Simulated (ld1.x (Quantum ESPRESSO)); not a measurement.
## Scattering properties, TM potential for Sc

```
Element                 : Sc (Z = 21)
Generator               : ld1.x (Quantum ESPRESSO) 7.5
Type                    : norm-conserving Troullier–Martins (Kleinman–Bylander form)
Functional              : PBE
Relativity              : fully relativistic
Frozen core             : [Ar]
Valence charge          : 3
Reference configuration : 3d1 4s2 4p0
Partial waves           : 4s (bound): rc 3.40 bohr; 4p (bound, empty): rc 4.10 bohr; 3d (bound): rc 2.10 bohr; 4f channel at 0.35 Ry: rc 3.70 bohr
Local potential         : all-electron potential smoothed inside 2.05 bohr (lloc = -1)
Core correction         : Bessel-smoothed model core, default radius (core density twice the valence density)
```

Open shells are filled in proportion to 2j + 1 (rel_dist='average').

The phase is arctan(r·u′/u) with u = r·R(r), unwrapped; energies in Ry, scanned from -2 to 5 Ry. A pole is an energy at which the radial function vanishes at the test radius. The pseudo phase is shifted by a multiple of π to meet the all-electron one at the reference energy, and phase errors are pseudo minus all-electron; the curves can meet again beyond the range given. Levels narrower than the energy grid can be missing from the lists of poles.

```
channel  radius (bohr)  reference energy (Ry)  poles, all-electron      poles, pseudo  unbroken range about the reference energy with phases within 0.05 rad  phase error 1 Ry above the reference energy (rad)
      s           4.42                  -0.31           0.05, 2.60  -0.78, 0.06, 2.55                                                            -0.7 to 1.0                                             +0.013
   p1/2           4.42                  -0.11           0.49, 3.11   0.44, 1.35, 3.82                                                              below 0.6                                             -0.254
   p3/2           4.42                  -0.11           0.50, 3.13   0.45, 1.33, 3.83                                                              below 0.6                                             -0.291
   d3/2           4.42                  -0.24    -0.20, 1.33, 3.97  -0.20, 1.36, 4.25                                                              below 2.1                                             +0.017
   d5/2           4.42                  -0.24    -0.19, 1.33, 3.97  -0.19, 1.37, 4.25                                                              below 2.1                                             +0.017
   f5/2           4.42                   0.35           1.61, 3.97         1.62, 4.15                                                              below 2.4                                             +0.002
   f7/2           4.42                   0.35           1.61, 3.97         1.62, 4.15                                                              below 2.4                                             +0.002
```

Note: ghost state, extra bound levels that the all-electron valence spectrum of the same l lacks: s at -10.6 eV. A true bound ghost makes a file unfit for plane-wave use.

Phases in the f7/2 channel:

```csv
E (Ry),all-electron,pseudo
-2.00,1.423,1.423
-1.76,1.415,1.415
-1.52,1.406,1.406
-1.28,1.394,1.394
-1.04,1.380,1.380
-0.80,1.363,1.363
-0.56,1.339,1.339
-0.32,1.306,1.306
-0.08,1.256,1.256
0.16,1.168,1.168
0.40,0.977,0.977
0.64,0.351,0.351
0.88,-0.882,-0.880
1.12,-1.320,-1.319
1.36,-1.478,-1.476
1.60,-1.567,-1.565
1.84,-1.639,-1.633
2.08,-1.718,-1.706
2.32,-1.854,-1.819
2.56,-2.312,-2.117
2.80,-3.992,-3.535
3.04,-4.451,-4.352
3.28,-4.578,-4.533
3.52,-4.641,-4.611
3.76,-4.683,-4.659
4.00,-4.716,-4.693
4.24,-4.747,-4.723
4.48,-4.780,-4.753
4.72,-4.822,-4.787
4.96,-4.888,-4.836
```

The run behind this took 1.4 s on one thread (processor not recorded).
